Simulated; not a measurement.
Reactions of GaH₆NSSi (`N[SiH](S)[GaH2]`).

Gas-phase electronic energies from the program, PBE0-D4/def2-TZVP geometries. CBS: MP2 limit from def2 TZ/QZ plus the TZ coupled-cluster correction, frozen cores. This one scheme is used for every species, atoms too. No spin–orbit coupling; open shells (•) take unrestricted orbitals. Spin–orbit coupling would lower the free atoms: a little for S, Si; clearly for Ga. Bonds to Ga are less sure, by a few kJ/mol each and by 10 to 20 or more in all where they break to atoms, as the def2 sets lack core-valence functions. Scalar relativity is left out up to krypton. Each species was taken in one conformer, which may not be the lowest. Close contacts that the SMILES don't draw, and that count in the energies: Ga···S 2.70 Å in `N[SiH](S)[GaH2]`.

(1) Order these by ΔE at CCSD(T)/CBS, lowest first. (Best estimate.)
A. `N[SiH](S)[GaH2]` + H–F → `N[SiH2]S` + `[F][GaH2]`
B. `N[SiH](S)[GaH2]` + H₂ → `N[SiH2][GaH2]` + H₂S
C. `N[SiH](S)[GaH2]` → `[NH2][GaH2]` + `[SiH]S`
D. `N[SiH](S)[GaH2]` + H₂O → `N[SiH](O)S` + `[GaH3]`
E. `N[SiH](S)[GaH2]` + `CC(=O)O` → `C[SiH](N)S` + `O=[C](O)[GaH2]`
F. `N[SiH](S)[GaH2]` + CH₃NH₂ → `CN[SiH](N)S` + `[GaH3]`
G. `N[SiH](S)[GaH2]` → Ga• + 6 H• + N• + S• + Si•
H. `N[SiH](S)[GaH2]` + `[OH][GaH2]` → `[OH][GaH][GaH2]` + `N[SiH2]S`

Largest T1 diagnostic: 0.017, for `O=[C](O)[GaH2]`.

## Answers

(1) D (-85.9 kJ/mol), A (-75.4 kJ/mol), F (-50.7 kJ/mol), H (-23.2 kJ/mol), E (+7.0 kJ/mol), B (+58.4 kJ/mol), C (+177.1 kJ/mol), G (+2910.0 kJ/mol).

Wall times of runs on species here (2 to 13 atoms): PBE0-D4/def2-TZVP relaxation (19 runs), 0.15 s to 2.1 min each on 2 to 4 threads, plus one NVIDIA H100 GPU for one of the runs; PBE0-D4/def2-TZVP vibrational analysis (17 runs), 0.15 s to 2.7 min each on 2 to 4 threads, plus one NVIDIA H100 GPU for one of the runs. They ran on various AMD EPYC, Arm Neoverse and Intel Xeon processors (where recorded). Some hosts and some GPUs were shared, and the program was a development build.
